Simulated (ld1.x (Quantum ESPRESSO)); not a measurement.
## radium (Ra): TM pseudisation with PBE, scalar-relativistic reference atom.

radium (Ra), norm-conserving Troullier–Martins (Kleinman–Bylander form), made with ld1.x (Quantum ESPRESSO) 7.5 (PBE, scalar-relativistic). Core [Xe] 4f14 5d10, reference 6s2 6p6 6d1 7s1 7p0. Waves: 6s (bound): rc 2.20 bohr; 6p (bound): rc 2.15 bohr; 6d (bound): rc 3.10 bohr. Local part: all-electron potential smoothed inside 2.80 bohr (lloc = -1). Core correction: Bessel-smoothed model core, default radius (core density twice the valence density).

Occupied shells without a wave of their own: 7s. They enter only through the test configuration that unscreens the potential, and ld1.x also counts them in the model core charge.

* Cutoffs needed: 35 Ry and 50 Ry (the cutoffs (Ry, on a coarse ladder) from which the occupation-weighted sum of valence levels, in a spherical-Bessel basis at the reference potential, stays within 10 and 1 mRy of its value at 400 Ry)
* Ghost test: no extra level below or beside the all-electron valence levels (s, p, d, f tested) (spherical-Bessel basis up to 400 Ry, 20 bohr box)
* Largest excitation error: -456 meV (all-electron minus pseudo) for 6s1 6p6 6d0 7s2 7p0, out of 7 test configurations

ld1.x takes every shell without a wave as core, so the model core holds the 7s electrons as well and exchange and correlation see them twice. This cancels in the reference configuration, but the file is broken for other ones, and its errors say nothing about a proper core correction.

The calculation behind this needed 1.8 s of wall time on one thread (processor not recorded).
